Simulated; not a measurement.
Values are calculated unless marked as measured or tabulated.
All-electron atom: Ac44+ in [Kr] 4d9.

Level of theory: Dirac Kohn-Sham, relativistic LDA (MacDonald-Vosko exchange, VWN5 correlation), spin-unpolarised, spherical densities, finite nucleus; open shells fill j = l - 1/2 first; Fermi nuclear charge, rms radius 5.6697 fm (a radial shooting solver on a logarithmic mesh with Libxc functionals).

Energy parts (hartree):
| part | energy |
|---|---|
| total | -24464.2799 |
| kinetic | 29529.7247 |
| electron-nucleus | -59269.2073 |
| Hartree | 5570.1484 |
| exchange-correlation | -294.9458 |

Orbitals (lengths in bohr, moments of r in powers of bohr):
orbital	occ.	eigenvalue (hartree)	<1/r>	<r^2>	small-component weight
1s1/2	2	-3966.093	114.9	0.0002903	1.17e-01
2s1/2	2	-791.7986	28.87	0.004296	2.74e-02
2p1/2	2	-766.2388	28.83	0.002978	2.75e-02
2p3/2	4	-648.6581	21.86	0.004144	2.36e-02
3s1/2	2	-251.3864	10.63	0.02735	9.50e-03
3p1/2	2	-239.7929	10.54	0.02460	9.45e-03
3p3/2	4	-212.4664	8.712	0.03047	8.33e-03
3d3/2	4	-193.8593	8.599	0.02289	8.19e-03
3d5/2	6	-188.1750	8.217	0.02444	7.90e-03
4s1/2	2	-109.1931	4.919	0.1134	3.95e-03
4p1/2	2	-104.0249	4.837	0.1113	3.88e-03
4p3/2	4	-95.55842	4.208	0.1310	3.50e-03
4d3/2	4	-87.38226	4.083	0.1236	3.34e-03
4d5/2	5	-85.65276	3.952	0.1291	3.25e-03

The highest occupied level is 4d5/2 at -2330.7 eV. The density falls to 0.001 e/bohr^3 at r = 0.94 bohr. For comparison, the ionisation energy in NIST's Atomic Spectra Database is 2362 eV (theoretical). In exact Kohn-Sham theory the highest level is minus the ionisation energy, but local and semilocal functionals leave it too shallow, through self-interaction and a potential that decays too fast; potentials with the right tail come closer. Summed over all electrons, <r^2> = 2.609 bohr^2, which gives a Langevin (diamagnetic) susceptibility term of -2.07 x 10^-6 cm^3/mol. The electron density at the nucleus is 4.76e+06 e/bohr^3.

Beside tabulated values, note that spin-unpolarised runs miss the spin-polarisation part of the exchange energy of open shells.

The calculation behind this needed 0.08 s of wall time on one thread (processor not recorded).
